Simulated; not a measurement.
Results of a calculation; reference values are marked as such.
All-electron atom: Pb V in [Xe] 4f14 5d10.

Level of theory: non-relativistic Kohn-Sham, HCTH/407, spin-polarised, spherical densities, point nucleus; relativity is left out, which matters for an element this heavy (a radial shooting solver on a logarithmic mesh with Libxc functionals).

Energy parts (hartree):
total: -19537.2481
kinetic: 19532.7900
electron-nucleus: -46376.0651
Hartree: 7680.9238
exchange-correlation: -374.8967

Orbitals (lengths in bohr, moments of r in powers of bohr; r(90%) holds 90 % of the orbital's charge):
orbital  occ.  eigenvalue (hartree)  r(90%)
1s          2             -2904.059  0.0328
2s          2             -490.9049   0.119
2p          6             -472.9284   0.106
3s          2             -118.2206   0.284
3p          6             -109.6419   0.276
3d         10             -93.60873   0.250
4s          2             -27.32783   0.609
4p          6             -23.55662   0.620
4d         10             -16.58557   0.643
4f         14              -7.12376   0.699
5s          2              -5.67986    1.35
5p          6              -4.41112    1.46
5d         10              -2.34367    1.84

The highest occupied level is 5d at -63.774 eV. The density falls to 0.001 e/bohr^3 at r = 2.96 bohr. For comparison, the ionisation energy in NIST's Atomic Spectra Database is 68.8 eV (semi-empirical). In exact Kohn-Sham theory the highest level is minus the ionisation energy, but local and semilocal functionals leave it too shallow, through self-interaction and a potential that decays too fast; potentials with the right tail come closer. Summed over all electrons, <r^2> = 34.24 bohr^2, which gives a Langevin (diamagnetic) susceptibility term of -27.1 x 10^-6 cm^3/mol. The electron density at the nucleus is 3.958e+05 e/bohr^3.

Time and hardware: the run behind this needed 0.19 s of wall time on one thread (processor not recorded).
